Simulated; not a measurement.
Values are calculated unless marked as measured or tabulated.
The antimony ion Sb+, 50 electrons, occupied as [Kr] 4d10 5s2 5p2 (the NIST ground configuration). Level of theory: Dirac Kohn-Sham, LDA (Slater exchange, Perdew-Wang correlation), spin-unpolarised, spherical densities, finite nucleus; open shells are shared between the two j in proportion to 2j + 1; Fermi nuclear charge, rms radius 4.6802 fm (a radial shooting solver on a logarithmic mesh with Libxc functionals).

Normalised radial functions P(r) = r R(r) (large component), r in bohr:

```
   r/bohr * 4p1/2, o 4p3/2, + 4d5/2 (the largest magnitude, 1.25, reaches the edge; | marks zero, & curves that meet)
 0.002919                             &
 0.003988                             &
 0.005448                             &*
 0.007442                             +&
  0.01009                             +o*
  0.01378                             + &
  0.01882                             +  o*
  0.02572                             +    o*
  0.03513                             |+     o*
    0.048                             | +      o*
  0.06557                             |  +      &
  0.08887                             |     +*o
   0.1214                             *o       +
   0.1659                    *o       |           +
   0.2266              &              |           +
   0.3096                  o*         |     +
   0.4229                         +   |  o *
   0.5778             +               |                   o *
    0.783      +                      |                          &
     1.07        +                    |                  *o
    1.461               +             |        &
    1.997                      +      | *o
    2.728                           + &
    3.726                             &
    5.091                             &
    6.899                             &
    9.426                             &
    12.88                             &
    17.59                             &
```

4p1/2: eigenvalue -116.12 eV, 2 radial nodes at r = 0.122, 0.386 bohr, <r> = 0.832 bohr, 90 % of the charge inside 1.22 bohr. 4p3/2: eigenvalue -107.44 eV, 2 radial nodes at r = 0.128, 0.399 bohr, <r> = 0.862 bohr, 90 % of the charge inside 1.27 bohr. 4d5/2: eigenvalue -41.568 eV, 1 radial node at r = 0.378 bohr, <r> = 1.04 bohr, 90 % of the charge inside 1.60 bohr.

Timing: the calculation behind this took 0.23 s on one thread (processor not recorded).
